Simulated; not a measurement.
Sg2+, 104 electrons, occupied as [Rn] 5f14 6d3 7s1 (the NIST ground configuration).

Method: scalar-relativistic Kohn-Sham, revPBE, spin-polarised, spherical densities, point nucleus; open shells are filled with parallel spins first (spin-orbit coupling, left out, can overturn this in heavy ions); computed with a radial shooting solver on a logarithmic mesh with Libxc functionals.

Energy parts (eV):
| part | energy |
|---|---|
| total | -1102992.92 |
| kinetic | 1412589.19 |
| electron-nucleus | -2896393.37 |
| Hartree | 397565.03 |
| exchange-correlation | -16753.78 |

Orbitals (lengths in bohr, moments of r in powers of bohr; <r^-3> diverges for s and p1/2; r(max) is where P^2 peaks):
orbital	occ.	eigenvalue (eV)	<r^2>	<1/r>	r(max)	<r^-3>
1s up	1	-166556.7	0.0001685	165.8	0.006024	-
1s down	1	-166556.7	0.0001685	165.8	0.006024	-
2s up	1	-33030.89	0.002473	39.04	0.03796	-
2s down	1	-33030.81	0.002473	39.04	0.03796	-
2p up	3	-25615.41	0.002455	29.09	0.03433	89420
2p down	3	-25615.34	0.002455	29.09	0.03433	89420
3s up	1	-8717.248	0.01599	14.05	0.1090	-
3s down	1	-8717.225	0.01599	14.05	0.1090	-
3p up	3	-6724.441	0.01854	11.35	0.1161	22980
3p down	3	-6724.417	0.01854	11.35	0.1161	22980
3d up	5	-5396.545	0.01569	10.31	0.09578	2178
3d down	5	-5396.496	0.01569	10.31	0.09578	2178
4s up	1	-2418.024	0.07189	6.147	0.2417	-
4s down	1	-2417.962	0.07189	6.147	0.2417	-
4p up	3	-1772.975	0.08873	5.114	0.2667	6500
4p down	3	-1772.917	0.08873	5.114	0.2667	6500
4d up	5	-1266.874	0.09569	4.596	0.2692	576.0
4d down	5	-1266.804	0.09569	4.596	0.2692	576.0
4f up	7	-775.4824	0.08820	4.249	0.2283	134.5
4f down	7	-775.4178	0.08820	4.249	0.2283	134.5
5s up	1	-600.0960	0.2847	2.878	0.4863	-
5s down	1	-599.9503	0.2848	2.877	0.4863	-
5p up	3	-389.9100	0.3768	2.388	0.5517	1765
5p down	3	-389.7885	0.3768	2.388	0.5517	1764
5d up	5	-211.2027	0.4967	2.022	0.6104	134.4
5d down	5	-211.0820	0.4963	2.022	0.6105	134.4
5f up	7	-47.7929	0.8872	1.518	0.7035	19.66
5f down	7	-47.4005	0.8694	1.527	0.7030	19.87
6s up	1	-109.5253	1.300	1.247	0.9959	-
6s down	1	-108.7848	1.284	1.255	0.9939	-
6p up	3	-58.7845	2.105	0.9480	1.220	291.7
6p down	3	-57.1478	2.055	0.9614	1.212	302.3
6d up	3	-21.0827	4.832	0.6159	1.694	11.04
6d down	0	-18.3982	4.854	0.6212	1.660	11.51
7s up	1	-22.7640	7.657	0.4818	2.362	-
7s down	0	-20.0599	7.914	0.4720	2.393	-
7p up	0	-13.6952	13.98	0.3545	3.142	38.95

The highest occupied level is 6d up at -21.083 eV. Summed over all electrons, <r^2> = 60.50 bohr^2, which gives a Langevin (diamagnetic) susceptibility term of -47.9 x 10^-6 cm^3/mol. Spin moment in Bohr magnetons: 4.

Timing: the calculation behind this needed 0.58 s of wall time on one thread (processor not recorded).
